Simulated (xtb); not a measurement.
xtb input (GFN-FF):

```bash
xtb mol.xyz --gfnff --opt tight --chrg 0 --uhf 0
```
mol.xyz:
```
8

F     -1.74974548    -1.38873259    -0.39268569
Si    -1.17669832     0.06204518     0.02162397
Si     1.17669832    -0.06204518    -0.02162397
F      1.74974548     1.38873259     0.39268569
H     -1.68644877     0.38737274     1.37310899
H     -1.69399757     1.05344095    -0.94880440
H      1.69399757    -1.05344095     0.94880440
H      1.68644877    -0.38737274    -1.37310899
```

Output:

```
           -------------------------------------------------
          |                Calculation Setup                |
           -------------------------------------------------

          ==================== Thresholds ====================
          CN  :   150.00000
          rep :   500.00000
          disp:  2500.00000
          HB1 :   250.00000
          HB2 :   450.00000

          Pauling EN used:
          Z : 1  EN :  2.20
          Z : 9  EN :  3.98
          Z :14  EN :  1.90
          electric field strengths (au): 0.000

           -------------------------------------------------
          |           Force Field Initialization            |
           -------------------------------------------------

          distances ...
          ----------------------------------------
          generating topology and atomic info file ...
          pair mat ...
          computing topology distances matrix with Floyd-Warshall algo ...
          making topology EEQ charges ...
          #fragments for EEQ constrain: 1
          ----------------------------------------
          generating topology and atomic info file ...
          pair mat ...
          computing topology distances matrix with Floyd-Warshall algo ...
          making topology EEQ charges ...
          #fragments for EEQ constrain: 1
          rings ...
          # BATM   18
          # H in HB   4

  atom   neighbors  erfCN metchar sp-hybrid imet pi  qest     coordinates
    1  F       1    0.98   0.00         0    0    0  -0.297   -3.306540   -2.624324   -0.742068
    2  Si      4    3.43   0.05         3    0    0   0.221   -2.223638    0.117248    0.040863
    3  Si      4    3.43   0.05         3    0    0   0.221    2.223638   -0.117248   -0.040863
    4  F       1    0.98   0.00         0    0    0  -0.297    3.306540    2.624324    0.742068
    5  H       1    0.95   0.01         0    0    0   0.038   -3.186926    0.732028    2.594800
    6  H       1    0.95   0.01         0    0    0   0.038   -3.201191    1.990715   -1.792980
    7  H       1    0.95   0.01         0    0    0   0.038    3.201191   -1.990715    1.792980
    8  H       1    0.95   0.01         0    0    0   0.038    3.186926   -0.732028   -2.594800

          #atoms :   8
          #bonds :   7
          #angl  :   12
          #tors  :   8
          #nmol  :   1
          #optfrag :   1
           -------------------------------------------------
          |                   G F N - F F                   |
          |          A general generic force-field          |
          |                  Version 1.0.3                  |
           -------------------------------------------------
          Number of HB bonds (bound hydrogen)     96
[...]
 optimization log               ...        0 min,  0.000 sec ( 13.692%)
 hessian update                 ...        0 min,  0.000 sec (  1.233%)
 rational function              ...        0 min,  0.000 sec ( 18.334%)

================
 final structure:
================
8
 xtb: 6.7.1
F           -1.86106004367835       -1.28867811688508       -0.36362198612509
Si          -1.17108297498936        0.10022323332011        0.03255753281289
Si           1.17108124736273       -0.10022262071463       -0.03255735448482
F            1.86106061605100        1.28867806860764        0.36362197143461
H           -1.88193662583889        0.38646508188056        1.27364274199356
H           -1.88888560597319        0.99960770603356       -0.86377206916307
H            1.88888616730375       -0.99960697686309        0.86376846512682
H            1.88193721976232       -0.38646637537907       -1.27363930159490

 Bond Distances (Angstroems)
 ---------------------------
F1-Si2=1.6006        Si2-F1=1.6006        Si2-Si3=2.3516       Si2-H5=1.4586        Si2-H6=1.4586        Si3-Si2=2.3516
Si3-F4=1.6006        Si3-H7=1.4586        Si3-H8=1.4586        F4-Si3=1.6006        H5-Si2=1.4586        H6-Si2=1.4586
H7-Si3=1.4586        H8-Si3=1.4586
 Si H  Rav=1.4586 sigma=0.0000  Rmin=1.4586  Rmax=1.4586     4
 Si F  Rav=1.6006 sigma=0.0000  Rmin=1.6006  Rmax=1.6006     2
 Si Si Rav=2.3516 sigma=0.0000  Rmin=2.3516  Rmax=2.3516     1

 selected bond angles (degree)
 --------------------
Si3-Si2-F1=110.40              H5-Si2-F1= 99.83               H5-Si2-Si3=121.71              H6-Si2-F1= 99.83
H6-Si2-Si3=121.71              H6-Si2-H5= 99.32               F4-Si3-Si2=110.40              H7-Si3-Si2=121.71
H7-Si3-F4= 99.83               H8-Si3-Si2=121.71              H8-Si3-F4= 99.83               H8-Si3-H7= 99.32

 selected dihedral angles (degree)
 ---------------------------------
F4-Si3-Si2-F1=180.00          F4-Si3-Si2-H5=296.36          F4-Si3-Si2-H6= 63.64          H7-Si3-Si2-F1=296.36
H7-Si3-Si2-H5= 52.72          H7-Si3-Si2-H6=180.00          H8-Si3-Si2-F1= 63.64          H8-Si3-Si2-H5=180.00
H8-Si3-Si2-H6=307.28
           -------------------------------------------------
          |                Final Singlepoint                |
           -------------------------------------------------
         :::::::::::::::::::::::::::::::::::::::::::::::::::::
         ::                     SUMMARY                     ::
         :::::::::::::::::::::::::::::::::::::::::::::::::::::
         :: total energy              -0.704100932355 Eh    ::
         :: gradient norm              0.000110817428 Eh/a0 ::
         ::.................................................::
         :: bond energy               -0.693793871328 Eh    ::
         :: angle energy               0.015863357618 Eh    ::
         :: torsion energy             0.000000614626 Eh    ::
         :: repulsion energy           0.035630146442 Eh    ::
         :: electrostat energy        -0.058978430997 Eh    ::
         :: dispersion energy         -0.002983438411 Eh    ::
         :: HB energy                  0.000000000000 Eh    ::
         :: XB energy                  0.000000000000 Eh    ::
         :: bonded atm energy          0.000160689694 Eh    ::
         :: external energy            0.000000000000 Eh    ::
         :: add. restraining           0.000000000000 Eh    ::
         :: total charge              -0.000000000000 e     ::
         :::::::::::::::::::::::::::::::::::::::::::::::::::::

           -------------------------------------------------
          |                Property Printout                |
           -------------------------------------------------

molecular dipole:
                 x           y           z       tot (Debye)
 q only:       -0.000       0.000       0.000       0.000
           -------------------------------------------------
          |                Geometry Summary                 |
           -------------------------------------------------

      molecular mass/u    :       98.1995667
   center of mass at/Å    :       -0.0000004       0.0000002       0.0000000
  moments of inertia/u·Å² :        0.3985779E+02   0.2639348E+03   0.2938250E+03
rotational constants/cm⁻¹ :        0.4229445E+00   0.6387045E-01   0.5737304E-01

 * 7 selected distances

     #   Z          #   Z                                           value/Å
     1   9 F        2  14 Si                                      1.6006480
     2  14 Si       3  14 Si                                      2.3516277 (max)
     3  14 Si       4   9 F                                       1.6006484
     2  14 Si       5   1 H                                       1.4586090
     2  14 Si       6   1 H                                       1.4586090
     3  14 Si       7   1 H                                       1.4586077 (min)
     3  14 Si       8   1 H                                       1.4586077
Note: The following floating-point exceptions are signalling: IEEE_UNDERFLOW_FLAG IEEE_DENORMAL
normal termination of xtb

 * 3 distinct bonds (by element types)

   Z      Z             #   av. dist./Å        max./Å        min./Å
   1 H   14 Si          4     1.4586084     1.4586090     1.4586077
   9 F   14 Si          2     1.6006482     1.6006484     1.6006480
  14 Si  14 Si          1     2.3516277     2.3516277     2.3516277

optimized geometry written to: xtbopt.xyz

           -------------------------------------------------
          | TOTAL ENERGY               -0.704100932355 Eh   |
          | GRADIENT NORM               0.000110817428 Eh/α |
           -------------------------------------------------
########################################################################
[WARNING] Runtime exception occurred
-1- gfnff_setup: Could not read topology file.
########################################################################

------------------------------------------------------------------------
------------------------------------------------------------------------
 total:
 SCF:
 ANC optimizer:
```
